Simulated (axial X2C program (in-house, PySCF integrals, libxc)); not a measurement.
## Curves of FrMg by EOM-EA-CCSD

Computed with an axial X2C code built on PySCF integrals: two-component X2C with atomic mean-field Coulomb and Gaunt terms, Gaussian nuclei, basis Fr dyall-acv3z, Mg dyall-acv3z with contracted cores.

Energies in eV from the lowest point of the lowest state; states are followed by energy order within each Ω. Reference: FrMg⁺, 10 electrons correlated in 92 virtual spinors with an MP2 remainder; levels at this size can be off by some tenths of an eV. Masses 223.020 and 23.985 u.

| R (Å) | (1)Ω=1/2 | (2)Ω=1/2 | (1)Ω=3/2 | (3)Ω=1/2 | (4)Ω=1/2 | (2)Ω=3/2 | (5)Ω=1/2 |
| --- | --- | --- | --- | --- | --- | --- | --- |
| 4.004 | 0.0586 | 0.8393 | 0.8910 | 1.2915 | 1.6692 | 1.7501 | 1.7602 |
| 4.178 | 0.0291 | 0.8976 | 0.9499 | 1.2843 | 1.6558 | 1.7323 | 1.7464 |
| 4.352 | 0.0123 | 0.9651 | 1.0194 | 1.2927 | 1.6546 | 1.7270 | 1.7467 |
| 4.548 | 0.0030 | 1.0447 | 1.1035 | 1.3145 | 1.6631 | 1.7306 | 1.7577 |
| 4.744 | 0.0000 | 1.1222 | 1.1886 | 1.3447 | 1.6793 | 1.7413 | 1.7759 |
| 5.005 | 0.0016 | 1.2140 | 1.2966 | 1.3923 | 1.7102 | 1.7633 | 1.8072 |

No minimum in range: (2)Ω=1/2, (1)Ω=3/2; the order of states may turn beyond it. T1 of the reference reaches 0.006 (Lee–Taylor). Curves followed by order can swap character. Number of frozen shells: Fr 5 s, 4 p, 3 d, 1 f; Mg 2 s, 1 p. Roots with under 60 % one-particle weight at any point are counted in the labels but not shown, and the list ends where the roots sought for some Ω run out; states that need a further excitation are missing and may lie low or lowest. Curves with a minimum but no constants failed the fit check.

Cost: 7 timed runs behind this (inputs of 2 atoms) took 9.2 s to 2.9 min of wall time each (median 11 s), on one thread of Arm Neoverse V2. The hosts were shared with other jobs, which can slow a run.
